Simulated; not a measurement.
Reactions of C$_{2}$H$_{9}$BSSi (`CBS[SiH2]C`).

Computed with an electronic-structure code on PBE0-D4/def2-TZVP structures; ΔE is electronic, products minus reactants. CBS: MP2 limit from def2 TZ/QZ plus the TZ coupled-cluster correction, frozen cores. This one scheme is used for every species, atoms too. DFT in def2-TZVPP. Open shells (•) are unrestricted, without spin–orbit coupling. Spin–orbit coupling would lower the free atoms: a little for B, C, S, Si. Bonds to As, Zn are less sure, by a few kJ/mol each and by 10 to 20 or more in all where they break to atoms, as the def2 sets lack core-valence functions. Scalar relativity is left out up to krypton. One conformer a species, not always the lowest.

```json
{"reaction": "`CBS[SiH2]C` + H₂ → `CBS[SiH3]` + CH₄", "PBE0-D4 (eV)": "-0.21", "r2SCAN-D4 (eV)": "-0.19", "PBE-D4 (eV)": "-0.18"}
{"reaction": "`CBS[SiH2]C` → `CBS` + `C[SiH]`", "PBE0-D4 (eV)": "3.13", "r2SCAN-D4 (eV)": "3.20", "PBE-D4 (eV)": "3.02"}
{"reaction": "`CBS[SiH2]C` + `CC(N)F` → `CNC(C)F` + `BS[SiH2]C`", "PBE0-D4 (eV)": "0.86", "r2SCAN-D4 (eV)": "0.87", "PBE-D4 (eV)": "0.85"}
{"reaction": "`CBS[SiH2]C` + `O[CH2][ZnH]` → `CO[CH2][ZnH]` + `CBS[SiH3]`", "PBE0-D4 (eV)": "0.80", "r2SCAN-D4 (eV)": "0.81", "PBE-D4 (eV)": "0.81"}
{"reaction": "`CBS[SiH2]C` → `BS[SiH2]C` + `[CH2]` (triplet)", "PBE0-D4 (eV)": "5.04", "r2SCAN-D4 (eV)": "4.85", "PBE-D4 (eV)": "5.13"}
{"reaction": "`CBS[SiH2]C` → B• + 2 C• + 9 H• + S• + Si•", "PBE0-D4 (eV)": "52.68", "r2SCAN-D4 (eV)": "52.82", "PBE-D4 (eV)": "53.03"}
{"reaction": "`CBS[SiH2]C` → `CBS[SiH3]` + `[CH2]` (triplet)", "PBE0-D4 (eV)": "4.99", "r2SCAN-D4 (eV)": "4.80", "PBE-D4 (eV)": "5.08"}
{"reaction": "`CBS[SiH2]C` + `O[AsH2]` → `C[SiH2][AsH]O` + `CBS`", "PBE0-D4 (eV)": "0.28", "r2SCAN-D4 (eV)": "0.30", "PBE-D4 (eV)": "0.24"}
{"reaction": "`CBS[SiH2]C` + `CC1C=N1` → `CC1=NC1C` + `CBS[SiH3]`", "PBE0-D4 (eV)": "0.10", "r2SCAN-D4 (eV)": "0.12", "PBE-D4 (eV)": "0.10"}
{"reaction": "`CBS[SiH2]C` + `C=C(O)F` → `C=C(F)O[SiH2]C` + `CBS`", "PBE0-D4 (eV)": "-0.29", "r2SCAN-D4 (eV)": "-0.38", "PBE-D4 (eV)": "-0.27"}
```

Problem. Give the CCSD(T)/CBS values in the same order. (Estimate.)

Solution. The calculation gave: -0.20, 3.03, 0.83, 0.80, 5.04, 52.46, 5.01, 0.32, 0.15, -0.38 eV.

Largest T1 diagnostic: 0.014, for `O[CH2][ZnH]`.

Wall times of runs on species here (2 to 14 atoms): PBE-D4/def2-TZVPP single point (18 runs), 0.1 to 4 s each on 2 to 4 threads, plus one NVIDIA H100 GPU for one of the runs; r2SCAN-D4/def2-TZVPP single point (18 runs), 0.2 to 7 s each on 2 to 4 threads, plus one NVIDIA H100 GPU for one of the runs; PBE0-D4/def2-TZVP relaxation (18 runs), 0.15 to 41 s each on 2 to 4 threads, plus one NVIDIA H100 GPU for one of the runs; PBE0-D4/def2-TZVP vibrational analysis (14 runs), 0.15 s to 4.5 min each on 2 to 4 threads. They ran on various AMD EPYC, Arm Neoverse and Intel Xeon processors (where recorded). Some hosts and some GPUs were shared, so the times are rough. The program was a development build.
